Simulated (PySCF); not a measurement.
**How the method moves the HOMO and LUMO of `C=C1[SiH2]SBS1`**

Species: C2H5BS2Si.
SMILES with atom numbers: `[CH2:1]=[C:2]1[SiH2:3][S:4][BH:5][S:6]1` (hydrogens: H7, H8 on C1; H9, H10 on Si3; H11 on B5)

Geometry (PBE0-D3(BJ)/def2-SVP, Å), atoms numbered from 1 in this order:
```
atom  x, y, z in Å
C1     1.8766   -0.8201    0.0681
C2     0.7253   -0.1338    0.0629
Si3   -0.9754   -0.9239   -0.1209
S4    -2.2923    0.7828   -0.2485
B5    -1.0153    2.0173    0.0374
S6     0.7183    1.6316    0.2483
H7     2.8479   -0.3286    0.1877
H8     1.8854   -1.9085   -0.0476
H9    -1.3326   -1.7595    1.0622
H10   -1.0716   -1.7645   -1.3488
H11   -1.3280    3.1776    0.0910
```

Basis pcSseg-1 throughout (PySCF), one geometry. Isolated species at its PBE0-D3(BJ)/def2-SVP geometry, gas phase.

Q: How do the orbital energies, the gap and the dipole change with the method?

A: 
```
   method                    kind  HOMO (eV)  LUMO (eV)  gap (eV)  μ (D)  SCF cycles
     BLYP                     GGA      -5.81      -2.08      3.73   2.05          14
    B97-D                     GGA      -5.96      -2.13      3.82   2.11          15
      PBE                     GGA      -6.02      -2.30      3.72   2.14          15
     OPBE                     GGA      -6.03      -2.24      3.80   2.20          15
      KT3                     GGA      -6.04      -2.20      3.83   2.08          15
      KT2                     GGA      -6.04      -2.26      3.78   2.12          15
     BP86                     GGA      -6.12      -2.38      3.74   2.15          14
      LDA                     LDA      -6.15      -2.51      3.64   2.19          14
    B3LYP           global hybrid      -6.80      -1.55      5.25   2.12          13
    B97-2           global hybrid      -6.82      -1.42      5.40   2.19          12
     PBE0           global hybrid      -7.05      -1.41      5.63   2.21          13
 mPW1PW91           global hybrid      -7.07      -1.42      5.65   2.21          12
BHandHLYP           global hybrid      -7.90      -0.31      7.59   2.17          12
CAM-B3LYP  range-separated hybrid      -8.21      -0.25      7.95   2.16          12
  wB97X-D  range-separated hybrid      -8.81       0.34      9.15   2.25          13
       HF            Hartree–Fock      -9.25       2.26     11.51   2.26          11
  LC-wPBE  range-separated hybrid      -9.55       0.75     10.29   2.29          14
```

The HOMO spans 3.74 eV, from BLYP down to LC-wPBE, and the gap runs from 3.64 eV (LDA) to 11.51 eV (HF). Over the methods BLYP (0 %), B97-D (0 %), PBE (0 %), OPBE (0 %), KT3 (0 %), KT2 (0 %), BP86 (0 %), LDA (0 %), B3LYP (20 %), B97-2 (21 %), PBE0 (25 %), mPW1PW91 (25 %), BHandHLYP (50 %), HF (100 %), a straight line through the gap against the share of exact exchange rises by 0.77 eV for each 10 % (correlation coefficient 1.000). The dipole ranges from 2.05 D (BLYP) to 2.29 D (LC-wPBE). This basis has no diffuse functions.

Cost: 17 timed runs behind this (inputs of 11 atoms) took 8.2 to 24 s of wall time each (median 19 s), on one thread of Arm Neoverse V1. For example: HF/pcSseg-1 NMR shielding, 8.2 s; BHandHLYP/pcSseg-1 NMR shielding, 13 s; LDA/pcSseg-1 NMR shielding, 16 s; KT2/pcSseg-1 NMR shielding, 20 s; OPBE/pcSseg-1 NMR shielding, 20 s; LC-wPBE/pcSseg-1 NMR shielding, 24 s. The times give a sense of scale, and aren't a controlled comparison. The hosts were shared with other jobs, which can slow a run.
